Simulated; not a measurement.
Cost and result for the atomization energy of C₂H₅AlAsN (10 atoms, 11 bonds).

Z-matrix (Å, degrees):
```
Al
C 1 2.063
N 1 2.195 2 32.0
C 1 2.152 2 38.5 3 -178.6
H 1 1.574 2 114.2 3 85.5
H 1 1.574 2 114.5 3 -84.4
As 4 1.968 1 116.1 2 109.6
H 4 1.086 1 115.3 2 -107.8
H 7 1.526 4 96.2 1 177.5
H 7 1.522 4 93.8 1 85.3
```

The species carries charge 0 and has multiplicity 1. Correlated methods include outer-core shells of As, which these sets cover unevenly. Scalar relativity is left out up to krypton. The bonds changed during the relaxation, so this is another structure than the one it started from. All single points use the PBE0-D4/def2-TZVP geometry. Program: an electronic-structure code. All runs use 4 threads of an Arm Neoverse V1 on a shared host. Times are those of one run each, without the atoms' runs, and a repeat can differ threefold. Electronic energies, without spin–orbit coupling; frozen cores. CCSD(T)/CBS adds CCSD(T) − MP2 in def2-TZVPP to the MP2 limit, and its time is that of the two runs behind it. T1 = 0.013. With those shells the extrapolation isn't a true limit.

CCSD(T)/CBS is a level of theory with its own doubt, some kJ/mol a heavy atom from the limit and from the frozen cores, so smaller differences don't rank the functionals.

```tsv
level	functions	wall time
revPBE-D4/def2-TZVPP	253	2.8 s
BLYP-D4/def2-TZVPP	253	3 s
PBE-D4/def2-TZVPP (with forces)	253	3.3 s
PBE0-D4/def2-TZVPP	253	4.2 s
CAM-B3LYP-D4/def2-TZVPP	253	5 s
r2SCAN-D4/def2-TZVPP (with forces)	253	7.5 s
B2PLYP/def2-TZVPP	253	7.5 s
r2SCANh-D4/def2-TZVPP	253	8.5 s
CCSD(T)/def2-SVP	117	9 s
B97M-V/def2-TZVPP	253	13 s
MP2/def2-QZVPP	480	31 s
CCSD(T)/def2-TZVPP	253	3.8 min
CCSD(T)/CBS(def2)	–	4.3 min
```

(1) What atomization energy does each give, and how far from CCSD(T)/CBS? (Estimate.)

Results:

(1) The calculation gave: 
| level | atomization (kcal/mol) | difference from CCSD(T)/CBS | per bond |
| --- | --- | --- | --- |
| revPBE-D4/def2-TZVPP | 819.7 | 4.4 | 0.4 |
| BLYP-D4/def2-TZVPP | 825.2 | 9.9 | 0.9 |
| PBE-D4/def2-TZVPP (with forces) | 841.0 | 25.7 | 2.3 |
| PBE0-D4/def2-TZVPP | 818.8 | 3.5 | 0.3 |
| CAM-B3LYP-D4/def2-TZVPP | 820.2 | 4.9 | 0.4 |
| r2SCAN-D4/def2-TZVPP (with forces) | 820.9 | 5.6 | 0.5 |
| B2PLYP/def2-TZVPP | 809.1 | -6.2 | -0.6 |
| r2SCANh-D4/def2-TZVPP | 813.1 | -2.2 | -0.2 |
| CCSD(T)/def2-SVP | 763.7 | -51.6 | -4.7 |
| B97M-V/def2-TZVPP | 828.5 | 13.2 | 1.2 |
| MP2/def2-QZVPP | 820.2 | 4.9 | 0.4 |
| CCSD(T)/def2-TZVPP | 792.0 | -23.3 | -2.1 |
| CCSD(T)/CBS(def2) | 815.3 | 0.0 | 0.0 |

From BLYP to BHLYP (50 % exact exchange), in def2-TZVPP and without D4, the atomization energy moves by −31.3 kcal/mol: exact exchange takes away binding that semilocal exchange gives to molecules. In def2-TZVPP, CCSD(T) changes the Hartree–Fock value by +242.3 kcal/mol (the triples alone add +18.1 kcal/mol) and MP2 changes it by +256.7 kcal/mol; breaking electron pairs costs correlation energy, which Hartree–Fock lacks. The D4 term adds +10.0 kcal/mol with B3LYP and +5.2 kcal/mol with PBE0; it sums over pairs of atoms, weighted by their polarisabilities, and B3LYP, whose exchange is more repulsive, gets the larger term.

B3LYP here is the variant with VWN-RPA as its local correlation; programs differ in this.
